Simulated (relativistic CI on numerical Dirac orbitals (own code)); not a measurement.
## Level scheme of Rg VII

These numbers are calculated, not measured: Dirac-Coulomb-Breit CI, KLI orbitals optimised for each configuration, a model potential for QED, unscaled Slater integrals (own radial code, finite nucleus).

Configurations in the expansion (outside the closed core [Xe] 4f14 5d10 5f14): 6s²6p⁶6d⁵, 6s²6p⁶6d⁴7s, 6s²6p⁶6d⁴6f, 6s²6p⁶6d⁴7p, 6s²6p⁶6d³7s7p, 6s²6p⁶6d⁴6g, 6s²6p⁵6d⁶, 6s²6p⁶6d⁴7d, 6s²6p⁶6d⁴8s, 6s²6p⁶6d⁴8p, 6s²6p⁶6d³6f7s, 6s²6p⁶6d⁴7f, 6s²6p⁶6d⁴5g, 6s²6p⁶6d⁴9s, 6s²6p⁶6d⁴8d, 6s²6p⁶6d⁴9p, 6s²6p⁵6d⁵7s, 6s6p⁶6d⁶, 6s²6p⁶6d³7s², 6s²6p⁶6d²6f7s², 6s²6p⁶6d²7s²7p, 6s²6p⁶6d²6g7s², 6s²6p⁶6d²7s²7d, 6s²6p⁶6d³7p², 6s²6p⁶6d²7s7p², 6s²6p⁶6d²6f7p², 6s²6p⁶6d²7p³, 6s²6p⁶6d²6g7p², 6s²6p⁶6d²7p²7d. Double excitations out of closed p, d and f shells are left out; levels of such configurations are missing from the list, as are those of other unlisted configurations, and high levels can miss mixing partners.

The lowest level is 6s²6p⁶6d⁵ ⁶S5/2, with 36 % of that term; Hund's rules for 6s²6p⁶6d⁵ give ⁶S with J = 5/2, in agreement.

| No. | Configuration | Term | J | E (cm⁻¹) | % | Next component (%) | Landé g |
| --- | --- | --- | --- | --- | --- | --- | --- |
| 1 | 6s²6p⁶6d⁵ | ⁶S | 5/2 | 0.0 | 36 | 31 ⁴P | 1.585 |
| 2 | 6s²6p⁶6d⁵ | ⁶S | 5/2 | 18491.4 | 32 | 26 ²F | 1.228 |
| 3 | 6s²6p⁶6d⁵ | ⁴D | 3/2 | 29962.1 | 42 | 34 ⁴P | 1.285 |
| 4 | 6s²6p⁶6d⁵ | ⁴G | 7/2 | 30322.9 | 40 | 22 ⁴D | 1.156 |
| 5 | 6s²6p⁶6d⁵ | ⁴P | 1/2 | 33252.1 | 41 | 16 ⁴D | 2.001 |
| 6 | 6s²6p⁶6d⁵ | ⁴G | 11/2 | 33815.6 | 49 | 34 ²H | 1.152 |
| 7 | 6s²6p⁶6d⁵ | ⁴D | 5/2 | 35693.5 | 40 | 17 ⁴G | 1.171 |
| 8 | 6s²6p⁶6d⁵ | ⁴G | 9/2 | 36261.4 | 48 | 19 ⁴F | 1.156 |
| 9 | 6s²6p⁶6d⁵ | ²F | 7/2 | 43229.6 | 30 | 23 ²G | 1.115 |
| 10 | 6s²6p⁶6d⁵ | ²D | 5/2 | 47007.3 | 35 | 20 ⁴G | 1.233 |
| 11 | 6s²6p⁶6d⁴7s | ⁶D | 1/2 | 49599.6 | 36 | 27 6s²6p⁶6d⁵ ⁴D | 2.086 |
| 12 | 6s²6p⁶6d⁵ | ²D | 3/2 | 50103.0 | 53 | 19 ⁴D | 0.848 |
| 13 | 6s²6p⁶6d⁵ | ⁴D | 7/2 | 53351.9 | 45 | 28 ⁴G | 1.209 |
| 14 | 6s²6p⁶6d⁵ | ⁴D | 1/2 | 56320.4 | 45 | 24 ⁴P | 1.202 |
| 15 | 6s²6p⁶6d⁵ | ²I | 11/2 | 56740.4 | 56 | 38 ⁴G | 1.067 |
| 16 | 6s²6p⁶6d⁵ | ⁴G | 9/2 | 56838.3 | 43 | 39 ²G | 1.154 |
| 17 | 6s²6p⁶6d⁵ | ⁴P | 3/2 | 57760.4 | 32 | 30 ⁴F | 1.257 |
| 18 | 6s²6p⁶6d⁵ | ²F | 5/2 | 60409.0 | 43 | 17 ⁴D | 0.977 |
| 19 | 6s²6p⁶6d⁵ | ²I | 13/2 | 62949.6 | 100 |  | 1.077 |
| 20 | 6s²6p⁶6d⁴7s | ⁶D | 3/2 | 64285.3 | 59 | 13 ⁴P | 1.658 |
| 21 | 6s²6p⁶6d⁵ | ²G | 7/2 | 66964.6 | 44 | 38 ²F | 1.029 |
| 22 | 6s²6p⁶6d⁵ | ⁴F | 5/2 | 68320.2 | 50 | 14 ²D | 1.135 |
| 23 | 6s²6p⁶6d⁵ | ²H | 9/2 | 68877.0 | 49 | 44 ⁴F | 1.118 |
| 24 | 6s²6p⁶6d⁵ | ²S | 1/2 | 72559.3 | 35 | 21 ⁴P | 1.772 |
| 25 | 6s²6p⁶6d⁴7s | ⁶D | 5/2 | 72726.5 | 60 | 12 6s²6p⁶6d⁵ ⁴F | 1.456 |
| 26 | 6s²6p⁶6d⁵ | ²D | 3/2 | 73714.7 | 77 | 8 ⁴F | 0.826 |
| 27 | 6s²6p⁶6d⁵ | ²G | 7/2 | 74354.7 | 38 | 28 ²F | 1.054 |
| 28 | 6s²6p⁶6d⁴7s | ⁶D | 7/2 | 77894.7 | 55 | 18 ⁴F | 1.399 |
| 29 | 6s²6p⁶6d⁴7s | ⁶D | 9/2 | 79021.5 | 26 | 26 ⁴F | 1.265 |
| 30 | 6s²6p⁶6d⁵ | ⁴P | 5/2 | 80763.5 | 32 | 23 ²F | 1.281 |

Energies count from the lowest computed level.

The mean weight of the leading LS term, summed over parents, in these 30 levels is 46 %, and that of the leading jj configuration (from the same eigenvectors) 72 %, so jj coupling describes them better and the LS labels are nominal.

At this charge configurations can still be misplaced by up to about 7 % of their energy. Terms inside the open d or f shell come out 10 to 20 % too wide with unscaled integrals. Levels and lines within the n = 5 or 6 shells can be off by up to 10 % or somewhat more, and those that change n by about 2 %, since core polarisation is missing.

LS names give the leading component of a level, which can be under half, so a name can repeat, a term be missing and a line seem to break the LS rules.

Run time: the calculation behind this took 14 s of wall time on one thread of Intel Xeon Platinum 8375C (Ice Lake). The host was shared with other jobs, which can slow a run.
